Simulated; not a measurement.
Results of a calculation; reference values are marked as such.
Minus the highest occupied eigenvalue as an estimate of the ionisation energy, Es80+ to Es98+. The LB94 potential has the -1/r tail that LDA and GGA lack but no energy functional. Code: a radial shooting solver on a logarithmic mesh with Libxc functionals. Model: Dirac Kohn-Sham, LB94 model potential, spin-unpolarised, spherical densities, finite nucleus; open shells fill j = l - 1/2 first; Fermi nuclear charge, rms radius 5.85 fm (estimated from 0.836 A^(1/3) + 0.57 fm).

species	configuration	HOMO	-e(HOMO) (eV)	<r> (bohr)	IE, NIST (eV)	kind
Es80+	[Ar] 3d1	3d3/2	10995.8	0.113	11010	theory
Es81+	[Ar]	3p3/2	11579.0	0.133	11570	theory
Es82+	[Ne] 3s2 3p5	3p3/2	11757.8	0.132	11740	theory
Es83+	[Ne] 3s2 3p4	3p3/2	11937.6	0.132	11930	theory
Es84+	[Ne] 3s2 3p3	3p3/2	12118.4	0.131	12110	theory
Es85+	[Ne] 3s2 3p2	3p1/2	13867.5	0.114	13810	theory
Es86+	[Ne] 3s2 3p1	3p1/2	14075.9	0.114	14030	theory
Es87+	[Ne] 3s2	3s1/2	14525.7	0.122	14460	theory
Es88+	[Ne] 3s1	3s1/2	14719.8	0.122	14700	theory
Es89+	[Ne]	2p3/2	29679	0.0505	29700	theory
Es90+	[He] 2s2 2p5	2p3/2	30151	0.0502	30100	theory
Es91+	[He] 2s2 2p4	2p3/2	30625	0.0500	30700	theory
Es92+	[He] 2s2 2p3	2p3/2	31102	0.0498	31100	theory
Es93+	[He] 2s2 2p2	2p1/2	37557	0.0389	37400	theory
Es94+	[He] 2s2 2p1	2p1/2	38168	0.0387	38100	theory
Es95+	[He] 2s2	2s1/2	39056	0.0486	38900	theory
Es96+	[He] 2s1	2s1/2	39534	0.0484	39451	theory
Es97+	[He]	1s1/2	154898	0.0121	154344	theory
Es98+	1s1	1s1/2	156797	0.0121	156927	theory

Reference values: NIST Atomic Spectra Database (exp. = measured, semi-emp. = semi-empirical, theory = theoretical value adopted there). Spin polarisation and multiplet splitting are left out.

Beside tabulated values, note that spin-unpolarised runs miss the spin-polarisation part of the exchange energy of open shells.

Timing: 19 timed runs behind this took 0.03 to 0.09 s of wall time each (median 0.06 s), on one thread (processor not recorded).
